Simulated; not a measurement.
Ce XIX, configuration [Kr] 4d2 4f2 (not the ground configuration). Calculated with a radial shooting solver on a logarithmic mesh with Libxc functionals: Dirac Kohn-Sham, PBE, spin-unpolarised, spherical densities, finite nucleus; open shells are shared between the two j in proportion to 2j + 1; Fermi nuclear charge, rms radius 4.8771 fm.

Unscreened Slater integrals over Kohn-Sham orbitals (eV). Large and small components are both included. Empty in this configuration: 5s1/2.

integral,value
"F0(4f7/2,4f7/2)",36.577
"F2(4f7/2,4f7/2)",19.219
"F4(4f7/2,4f7/2)",12.505
"F6(4f7/2,4f7/2)",9.1383
"F0(4f7/2,4f5/2)",36.639
"F2(4f7/2,4f5/2)",19.241
"F4(4f7/2,4f5/2)",12.517
"G2(4f7/2,4f5/2)",19.195
"G4(4f7/2,4f5/2)",12.489
"G6(4f7/2,4f5/2)",9.1259
"F0(4f7/2,4d5/2)",36.609
"F2(4f7/2,4d5/2)",18.655
"F4(4f7/2,4d5/2)",12.241
"G1(4f7/2,4d5/2)",21.006
"G3(4f7/2,4d5/2)",13.938
"G5(4f7/2,4d5/2)",10.085
"F0(4f7/2,4d3/2)",36.785
"F2(4f7/2,4d3/2)",18.760
"G3(4f7/2,4d3/2)",14.041
"G5(4f7/2,4d3/2)",10.150
"F0(4f7/2,5s1/2)",25.483
"G3(4f7/2,5s1/2)",3.3429
"F0(4f5/2,4f5/2)",36.702
"F2(4f5/2,4f5/2)",19.264
"F4(4f5/2,4f5/2)",12.530
"F0(4f5/2,4d5/2)",36.671
"F2(4f5/2,4d5/2)",18.665
"F4(4f5/2,4d5/2)",12.242
"G1(4f5/2,4d5/2)",20.971
"G3(4f5/2,4d5/2)",13.915
"G5(4f5/2,4d5/2)",10.069
"F0(4f5/2,4d3/2)",36.848
"F2(4f5/2,4d3/2)",18.773
"G1(4f5/2,4d3/2)",21.235
"G3(4f5/2,4d3/2)",14.057
"F0(4f5/2,5s1/2)",25.503
"G3(4f5/2,5s1/2)",3.3249
"F0(4d5/2,4d5/2)",37.077
"F2(4d5/2,4d5/2)",19.074
"F4(4d5/2,4d5/2)",12.934
"F0(4d5/2,4d3/2)",37.252
"F2(4d5/2,4d3/2)",19.152
"G2(4d5/2,4d3/2)",19.117
"G4(4d5/2,4d3/2)",12.963
"F0(4d5/2,5s1/2)",25.624
"G2(4d5/2,5s1/2)",3.0879
"F0(4d3/2,4d3/2)",37.432
"F2(4d3/2,4d3/2)",19.236
"F0(4d3/2,5s1/2)",25.676
"G2(4d3/2,5s1/2)",3.0352
"F0(5s1/2,5s1/2)",21.582

Time and hardware: the run behind this took 0.13 s of wall time on one thread (processor not recorded).
